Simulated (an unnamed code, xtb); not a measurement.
**CBClSi: where a starting geometry ends**

The starting geometry of this gas-phase singlet has its atoms placed at random.

| atom | x (Å) | y (Å) | z (Å) |
| --- | --- | --- | --- |
| C | -0.3125 | 0.2180 | 0.8585 |
| B | 1.1891 | 0.6040 | 1.3051 |
| Cl | -1.7636 | -0.4586 | 0.5441 |
| Si | 0.2074 | -0.8549 | -0.8326 |

Problem. One run relaxed it with r2SCAN-D4/def2-SVP. What is a likely outcome?

Solution. It ends as a structure given below by its coordinates. Distances that change by over a tenth: C1–B2 (1.61 → 1.39 Å), Cl3–Si4 (2.44 → 3.33 Å). Contacts that close: B2–Si4 (2.77 → 1.87 Å).

The energy falls by 3.10 eV over 7 steps:

```tsv
step	E − E(last) (eV)
1	3.103
2	1.707
3	0.836
4	0.323
5	0.031
6	0.001
7	0.000
```

Final geometry (Å):

```xyz
4

C    -0.4117    0.0102    0.7653
B     0.9186    0.3759    0.9114
Cl   -2.0574   -0.2638    0.8719
Si    0.8709   -0.6138   -0.6734
```

From the same start GFN2-xTB ends elsewhere, differing in C1–Si4 (3.20 against 2.03 Å here).

From so rough a start the end depends on the optimiser's path, so another program may land elsewhere. No frequencies were run, so the end isn't proven a minimum. Run with the unnamed code, 22 s on 1 thread of Intel(R) Xeon(R) Processor @ 2.50GHz (Skylake/Cascade Lake) (shared host).
